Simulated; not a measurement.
Problem. Isoelectronic series with 53 electrons, all held in the configuration [Kr] 4d10 4f7, which need not be the ground one along the series. Calculated with a radial shooting solver on a logarithmic mesh with Libxc functionals: non-relativistic Kohn-Sham, PBE, spin-polarised, spherical densities, point nucleus; open shells are filled with parallel spins first (spin-orbit coupling, left out, can overturn this in heavy ions). Total energies (hartree) and orbital eigenvalues (eV) (* marks an orbital that is empty in some or all of the ions):

ion,E (hartree),5s down*,5s up*,4f down*,4f up,4d down
Ir24+,-16562.0830,-601.9349,-606.4557,-727.1930,-738.7658,-950.0428
Pt25+,-17059.3840,-641.5302,-646.0849,-782.5828,-794.4954,-1011.536
Au26+,-17564.2712,-682.2500,-686.8408,-839.7584,-852.0092,-1074.791
Hg27+,-18076.7430,-724.0918,-728.7208,-898.7133,-911.3009,-1139.804
Tl28+,-18596.7980,-767.0533,-771.7222,-959.4417,-972.3647,-1206.570
Bi30+,-19659.6530,-856.3276,-861.0812,-1086.199,-1099.789,-1345.345
Po31+,-20202.4508,-902.6369,-907.4349,-1152.219,-1166.141,-1417.349
At32+,-20752.8275,-950.0588,-954.9024,-1219.995,-1234.248,-1491.092
Rn33+,-21310.7822,-998.5920,-1003.482,-1289.524,-1304.106,-1566.572
Fr34+,-21876.3142,-1048.235,-1053.173,-1360.801,-1375.712,-1643.787
Ra35+,-22449.4225,-1098.987,-1103.974,-1433.825,-1449.064,-1722.734
Ac36+,-23030.1066,-1150.847,-1155.883,-1508.593,-1524.158,-1803.412
Th37+,-23618.3658,-1203.813,-1208.899,-1585.102,-1600.992,-1885.820
Pa38+,-24214.1995,-1257.885,-1263.022,-1663.349,-1679.565,-1969.954
U39+,-24817.6071,-1313.061,-1318.250,-1743.334,-1759.874,-2055.815
Np40+,-25428.5880,-1369.342,-1374.583,-1825.054,-1841.917,-2143.399
Pu41+,-26047.1418,-1426.726,-1432.020,-1908.506,-1925.693,-2232.707
Am42+,-26673.2680,-1485.213,-1490.560,-1993.691,-2011.200,-2323.738
Cm43+,-27306.9662,-1544.801,-1550.202,-2080.605,-2098.436,-2416.488
Bk44+,-27948.2360,-1605.491,-1610.946,-2169.248,-2187.400,-2510.959
Cf45+,-28597.0769,-1667.281,-1672.791,-2259.619,-2278.090,-2607.149
Es46+,-29253.4886,-1730.172,-1735.737,-2351.715,-2370.506,-2705.057

Estimate the row of Pb29+.

Solution. E (hartree) -19124.4351; 5s down* -811.1325; 5s up* -815.8431; 4f down* -1021.939; 4f up -1035.196; 4d down -1275.085.

Time and hardware: 23 timed runs behind this took 0.24 to 0.28 s of wall time each (median 0.25 s), on one thread (processor not recorded).
